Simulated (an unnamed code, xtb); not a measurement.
Species: SnH₃, net charge 0, doublet state. SMILES: [SnH3]

Atoms: Sn1, H2, H3, H4. Bonds: Sn1-H2, Sn1-H3, Sn1-H4.

Optimised bond lengths (Å) and angles (degrees) at several levels: GFN-FF with xtb; GFN1-xTB with xtb; SVWN5/def2-TZVP with the unnamed code; B3LYP-D3(BJ)/def2-TZVP with the unnamed code; wB97X-V/def2-TZVP with the unnamed code.

```
coordinate  GFN-FF  GFN1-xTB  SVWN5/def2-TZVP  B3LYP-D3(BJ)/def2-TZVP  wB97X-V/def2-TZVP
----------  ------  --------  ---------------  ----------------------  -----------------
Sn1-H2       1.680     1.734            1.718                   1.724              1.709
H2-Sn1-H3     80.7     101.3            109.8                   109.1              109.6
```
